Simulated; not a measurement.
The numbers below are computed, except where a source is named.
All-electron atom: neutral flerovium in [Rn] 5f14 6d10 7s2 7p2 (a chosen configuration; the ground configuration is not known).

Code: a radial shooting solver on a logarithmic mesh with Libxc functionals. Model: scalar-relativistic Kohn-Sham, Wu-Cohen GGA, spin-polarised, spherical densities, finite nucleus; open shells are filled with parallel spins first (spin-orbit coupling, left out, can overturn this in heavy ions); Fermi nuclear charge, rms radius 6.1 fm (estimated from 0.836 A^(1/3) + 0.57 fm).

Energy parts (eV):
total: -1339557.78
kinetic: 1801835.09
electron-nucleus: -3595865.45
Hartree: 473614.89
exchange-correlation: -19142.32

Orbitals (lengths in bohr, moments of r in powers of bohr; <r^-3> diverges for s and p1/2; r(90%) holds 90 % of the orbital's charge):
| orbital | occ. | eigenvalue (eV) | <r^2> | r(90%) | <r^-3> |
|---|---|---|---|---|---|
| 1s up | 1 | -201811.4 | 0.0001318 | 0.0181 | - |
| 1s down | 1 | -201811.4 | 0.0001318 | 0.0181 | - |
| 2s up | 1 | -41457.73 | 0.001911 | 0.0632 | - |
| 2s down | 1 | -41457.73 | 0.001911 | 0.0632 | - |
| 2p up | 3 | -30733.56 | 0.002034 | 0.0669 | 126800 |
| 2p down | 3 | -30733.55 | 0.002034 | 0.0669 | 126800 |
| 3s up | 1 | -11161.83 | 0.01249 | 0.154 | - |
| 3s down | 1 | -11161.83 | 0.01249 | 0.154 | - |
| 3p up | 3 | -8308.711 | 0.01526 | 0.172 | 33630 |
| 3p down | 3 | -8308.705 | 0.01526 | 0.172 | 33630 |
| 3d up | 5 | -6640.398 | 0.01310 | 0.164 | 2867 |
| 3d down | 5 | -6640.394 | 0.01310 | 0.164 | 2867 |
| 4s up | 1 | -3218.202 | 0.05576 | 0.318 | - |
| 4s down | 1 | -3218.194 | 0.05576 | 0.318 | - |
| 4p up | 3 | -2295.923 | 0.07159 | 0.362 | 9840 |
| 4p down | 3 | -2295.915 | 0.07159 | 0.362 | 9840 |
| 4d up | 5 | -1661.864 | 0.07733 | 0.382 | 793.1 |
| 4d down | 5 | -1661.856 | 0.07733 | 0.382 | 793.1 |
| 4f up | 7 | -1082.187 | 0.06956 | 0.373 | 186.2 |
| 4f down | 7 | -1082.179 | 0.06956 | 0.373 | 186.2 |
| 5s up | 1 | -850.8704 | 0.2135 | 0.614 | - |
| 5s down | 1 | -850.8569 | 0.2135 | 0.614 | - |
| 5p up | 3 | -542.3895 | 0.2897 | 0.718 | 2852 |
| 5p down | 3 | -542.3768 | 0.2897 | 0.718 | 2852 |
| 5d up | 5 | -309.8700 | 0.3701 | 0.822 | 204.3 |
| 5d down | 5 | -309.8533 | 0.3701 | 0.822 | 204.3 |
| 5f up | 7 | -98.3109 | 0.5239 | 1.01 | 35.85 |
| 5f down | 7 | -98.2879 | 0.5239 | 1.01 | 35.85 |
| 6s up | 1 | -162.3528 | 0.8670 | 1.24 | - |
| 6s down | 1 | -162.3168 | 0.8670 | 1.24 | - |
| 6p up | 3 | -77.4432 | 1.367 | 1.57 | 597.2 |
| 6p down | 3 | -77.4105 | 1.365 | 1.57 | 597.4 |
| 6d up | 5 | -17.1482 | 2.780 | 2.32 | 25.96 |
| 6d down | 5 | -16.9224 | 2.713 | 2.29 | 26.41 |
| 7s up | 1 | -15.7389 | 5.366 | 3.17 | - |
| 7s down | 1 | -15.0126 | 5.185 | 3.10 | - |
| 7p up | 2 | -3.6717 | 14.40 | 5.34 | 40.78 |
| 7p down | 0 | -2.3478 | 14.50 | 5.38 | 43.05 |

The highest occupied level is 7p up at -3.672 eV. The spin density at the nucleus is -125.5 e/bohr^3 (1s -2.2, 2s 1.1, 3s 0.5, 4s 0.0, 5s 0.5, 6s 1.6, 7s -127.1). Spin moment in Bohr magnetons: 2. Summed over all electrons, <r^2> = 92.50 bohr^2, which gives a Langevin (diamagnetic) susceptibility term of -73.3 x 10^-6 cm^3/mol. The electron density at the nucleus is 4.883e+07 e/bohr^3 (large components only).

The run behind this took 0.51 s of wall time on one thread (processor not recorded).
